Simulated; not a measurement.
Stretching the Te1–H2 bond in hydrogen telluride (SMILES [TeH2]) (multiplicity 1 held, fragments rigid). Energies count from the point at 1.661 Å.
Geometry at that point (charge 0, multiplicity 1):
```xyz
3

Te     0.00005     0.04331     0.00165
H     -1.18042    -1.12478    -0.03896
H      1.17766    -1.12738    -0.04669
```

Restricted levels (R-, RO-) in cc, def2 and unpolarised 6-31G sets keep to the state of the molecule at rest. Active spaces are followed from a long bond inwards. Levels need not reach the same state.

Frozen-core correlation. Filled d and f shells under p-block atoms count as core.

Codes used: unnamed code (Gaussian basis) for Hartree–Fock, density functionals and correlated methods. Values without a source in brackets are computed. In def2 rows elements past Kr take small-core potentials, without spin–orbit coupling.

R-PBE/def2-TZVPP gives 105.25 kcal/mol for the energy at R = 5.316 Å.

### Question
Predict the shift from PBE, with its sign, for: R-r2SCAN/def2-TZVPP, R-wB97X-V/def2-TZVPP, R-MP2/def2-TZVPP, R-CCSD(T)/def2-TZVPP, SC-NEVPT2 on CASSCF(2,2)/def2-TZVPP, FIC-MRCISD+Q on CASSCF(2,2)/def2-TZVPP.

### Answer
R-r2SCAN/def2-TZVPP 8.45; R-wB97X-V/def2-TZVPP 45.48; R-MP2/def2-TZVPP -18.60; R-CCSD(T)/def2-TZVPP -41.40; SC-NEVPT2 on CASSCF(2,2)/def2-TZVPP -35.81; FIC-MRCISD+Q on CASSCF(2,2)/def2-TZVPP -32.79 kcal/mol. 2 of 6 lie above PBE; the widest gap is to R-wB97X-V/def2-TZVPP. With the bond stretched this far, restricted CCSD(T) breaks down and here falls below both multireference levels: its value is a failure of the method, not the bond's true energy.

Doubts at one or more of the structures used: a restricted determinant that unrestricted orbitals would lower (R-PBE/def2-TZVPP, R-r2SCAN/def2-TZVPP, R-wB97X-V/def2-TZVPP, R-MP2/def2-TZVPP, R-CCSD(T)/def2-TZVPP); other coupled-cluster roots lie near (R-CCSD(T)/def2-TZVPP); T1 above 0.05 (R-CCSD(T)/def2-TZVPP).

The program is an electronic-structure code.
